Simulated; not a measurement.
Reactions of C$_{5}$H$_{11}$F$_{3}$Si (`CC(C)(C)C[Si](F)(F)F`).

Computed with an electronic-structure code on PBE0-D4/def2-TZVP structures; ΔE is electronic, products minus reactants. CCSD(T)/CBS adds triple-zeta CCSD(T) − MP2 to the extrapolated MP2 energy (def2 sets, frozen cores). This one scheme is used for every species, atoms too. For atomizations the MP2-based limit and the directly extrapolated one differ by several kJ/mol either way, and by 10 to 25 for some Ge, Se and Sn compounds, so smaller differences from it don't rank the levels. No spin–orbit coupling; open shells (•) take unrestricted orbitals. Spin–orbit coupling would lower the free atoms: a little for C, F, Si. Bonds to Se are less sure, by a few kJ/mol each and by 10 to 20 or more in all where they break to atoms, as the def2 sets lack core-valence functions. Scalar relativity is left out up to krypton. Each species was taken in one conformer, which may not be the lowest.

```json
{"reaction": "`CC(C)(C)C[Si](F)(F)F` + H₂Se → `F[Si](F)(F)[SeH]` + `CC(C)(C)C`", "CCSD(T)/CBS(def2) (kJ/mol)": "-49"}
{"reaction": "`CC(C)(C)C[Si](F)(F)F` → 5 C• + 3 F• + 11 H• + Si•", "CCSD(T)/CBS(def2) (kJ/mol)": "8361"}
{"reaction": "`CC(C)(C)C[Si](F)(F)F` + CH₄ → `CC(C)(C)C[Si](C)(F)F` + H–F", "CCSD(T)/CBS(def2) (kJ/mol)": "?"}
{"reaction": "`CC(C)(C)C[Si](F)(F)F` + H₂S → `F[Si](F)(F)CS` + `CC(C)C`", "CCSD(T)/CBS(def2) (kJ/mol)": "30"}
{"reaction": "`CC(C)(C)C[Si](F)(F)F` + `F[Si](F)(F)S` → `F[Si](F)(F)S[Si](F)(F)F` + `CC(C)(C)C`", "CCSD(T)/CBS(def2) (kJ/mol)": "?"}
{"reaction": "`CC(C)(C)C[Si](F)(F)F` + `O=CO` → `CC(C)(C)OC=O` + `C[Si](F)(F)F`", "CCSD(T)/CBS(def2) (kJ/mol)": "?"}
{"reaction": "`CC(C)(C)C[Si](F)(F)F` + NH₃ → `N[Si](F)(F)F` + `CC(C)(C)C`", "CCSD(T)/CBS(def2) (kJ/mol)": "-68"}
{"reaction": "`CC(C)(C)C[Si](F)(F)F` + H₂O → `O[Si](F)(F)F` + `CC(C)(C)C`", "CCSD(T)/CBS(def2) (kJ/mol)": "-106"}
{"reaction": "`CC(C)(C)C[Si](F)(F)F` + H₂S → `CC(C)(C)CS` + `F[SiH](F)F`", "CCSD(T)/CBS(def2) (kJ/mol)": "52"}
{"reaction": "`CC(C)(C)C[Si](F)(F)F` + ethane → `CCCC(C)(C)C` + `F[SiH](F)F`", "CCSD(T)/CBS(def2) (kJ/mol)": "47"}
```

**Question.** Fill in the missing values. (Best estimate.)

**Answer.** Computed: `CC(C)(C)C[Si](F)(F)F` + CH₄ → `CC(C)(C)C[Si](C)(F)F` + H–F: +154.2 kJ/mol; `CC(C)(C)C[Si](F)(F)F` + `F[Si](F)(F)S` → `F[Si](F)(F)S[Si](F)(F)F` + `CC(C)(C)C`: -44.7 kJ/mol; `CC(C)(C)C[Si](F)(F)F` + `O=CO` → `CC(C)(C)OC=O` + `C[Si](F)(F)F`: +9.4 kJ/mol.

Largest T1 diagnostic: 0.016, for `O=CO`.

Wall-clock times of runs on species here (2 to 23 atoms): PBE0-D4/def2-TZVP relaxation (23 runs), 0.6 to 63 s each on 2 to 6 threads, plus one NVIDIA H100 GPU for 7 of the runs; PBE0-D4/def2-TZVP vibrational analysis (16 runs), 0.8 s to 2.8 min each on 2 to 4 threads, plus one NVIDIA H100 GPU for one of the runs. They ran on various AMD EPYC, Arm Neoverse and Intel Xeon processors (where recorded). Some hosts and some GPUs were shared, so the times are rough. The program was a development build.
